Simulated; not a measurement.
A set of 12 reactions (substitution), with CCSD(T)/CBS values in kJ/mol:

```
                                                                                        reaction     ΔE
                                               `CC=C(O)O` + `CC(=N)N` → `C/N=C(\C)N` + `C=C(O)O`   28.4
                                                               `CNC(O)O` + NH₃ → `CNC(N)O` + H₂O   -4.1
                                     `C=C[Si](N)(F)OC` + `CC(N)S` → `CSC(C)N` + `C=C[Si](N)(O)F`  -64.4
                                            `CC(=N)F` + `[SH][Mg][Cl]` → `C[S][Mg][Cl]` + `N=CF`   59.2
                  `CC[CH2][ZnH]` + `[CH3][In]([OH])[Cl]` → `CC[O][In]([CH3])[Cl]` + `[CH3][ZnH]`   19.6
                                  `CC(C)(F)S` + `C[N](C)[Cd][SH]` → `C[S][Cd][N](C)C` + `CC(F)S`   37.2
                                                                 `BNCO` + `NCS` → `NCSCO` + `BN`  -19.4
                                                            `FC(F)C1CO1` + HI → `IC1CO1` + `FCF`   28.1
                                        `[NH2][AlH][CH2]Cl` + CH₃NH₂ → `CN[CH2][AlH][NH2]` + HCl   15.6
              `C[CH](C)[GaH][CH](C)C` + `[NH2][Cd][OH]` → `CC(C)[O][Cd][NH2]` + `C[CH](C)[GaH2]`   48.8
`BC[SiH2]CC` + `C[N](C)[Hf]([OH])([Cl])[N](C)C` → `CC[O][Hf]([Cl])([N](C)C)[N](C)C` + `BC[SiH3]`   65.8
                                             `[SiH3]C[SiH2]Cl` + `O=CO` → `O=COC[SiH2]Cl` + SiH₄  108.0
```

Computed with an electronic-structure code on PBE0-D4/def2-TZVP structures; ΔE is electronic, products minus reactants. CBS: MP2 limit from def2 TZ/QZ plus the TZ coupled-cluster correction, frozen cores. This one scheme is used for every species. DFT in def2-TZVPP. B3LYP here is the variant with VWN-RPA as its local correlation; programs differ in this. def2 core potentials past Kr. For Cd, Ga, Hf, I, In, Mg outer-core shells are correlated without core-valence functions, which leaves a few kJ/mol of doubt a bond. Scalar relativity is left out up to krypton. One conformer a species, not always the lowest. Close contacts that the SMILES don't draw, and that count in the energies: Cl···Al 2.70 Å in `[NH2][AlH][CH2]Cl`.

**Question.** Give the mean, mean absolute and largest difference (level minus CCSD(T)/CBS, kJ/mol) for: PBE0-D4, B3LYP-D4, ωB97X-V, ωB97M-V, PBE, r2SCAN, PBE0, B3LYP, MP2/def2-TZVPP, SCS-MP2/def2-TZVPP, HF/def2-QZVPP, MP2/def2-QZVPP, HF/CBS(def2), MP2/CBS(def2). (Best estimate.)

**Answer.** The calculation gave: 
| level | mean | mean absolute | largest |
| --- | --- | --- | --- |
| PBE0-D4 | -1.1 | 2.6 | -9.9 |
| B3LYP-D4 | -3.3 | 5.4 | -13.0 |
| ωB97X-V | -1.2 | 5.5 | -16.3 |
| ωB97M-V | 0.0 | 3.4 | -13.1 |
| PBE | -3.1 | 4.5 | -12.7 |
| r2SCAN | -1.5 | 4.5 | -16.2 |
| PBE0 | -0.6 | 3.0 | -11.7 |
| B3LYP | -2.4 | 6.1 | -15.0 |
| MP2/def2-TZVPP | -0.1 | 1.9 | 5.4 |
| SCS-MP2/def2-TZVPP | -1.0 | 2.4 | -6.5 |
| HF/def2-QZVPP | 0.4 | 10.8 | -28.0 |
| MP2/def2-QZVPP | 0.2 | 3.5 | 7.2 |
| HF/CBS(def2) | 0.4 | 10.8 | -27.9 |
| MP2/CBS(def2) | 0.4 | 4.8 | 10.2 |

The largest T1 diagnostic in the set is 0.016, for `O=CO` (customary mark 0.02).

CCSD(T)/CBS is a level of theory with its own doubt, and the functionals carry their triple-zeta basis error, so these figures describe this set and don't rank the functionals.

Wall-clock times of runs on species here (2 to 28 atoms): PBE0-D4/def2-TZVPP single point (48 runs), 0.2 to 13 s each on 2 to 11 threads, plus one NVIDIA H100 GPU for 8 of the runs; B97M-V/def2-TZVPP single point (36 runs), 0.55 to 18 s each on 2 to 11 threads, plus one NVIDIA H100 GPU for 5 of the runs; wB97M-V/def2-TZVPP single point (48 runs), 0.55 to 24 s each on 2 to 11 threads, plus one NVIDIA H100 GPU for 8 of the runs; CCSD(T)/def2-QZVPP single point (10 runs), 0.95 s to 8 min each on 2 threads, plus one NVIDIA H100 GPU for one of the runs; PBE0-D4/def2-TZVP relaxation (48 runs), 0.65 s to 2.3 min each on 2 to 11 threads, plus one NVIDIA H100 GPU for 8 of the runs; PBE0-D4/def2-TZVP vibrational analysis (33 runs), 0.8 s to 5.8 min each on 2 to 4 threads, plus one NVIDIA H100 GPU for 2 of the runs. They ran on various AMD EPYC, Arm Neoverse and Intel Xeon processors (where recorded). Some hosts and some GPUs were shared, and the program was a development build.
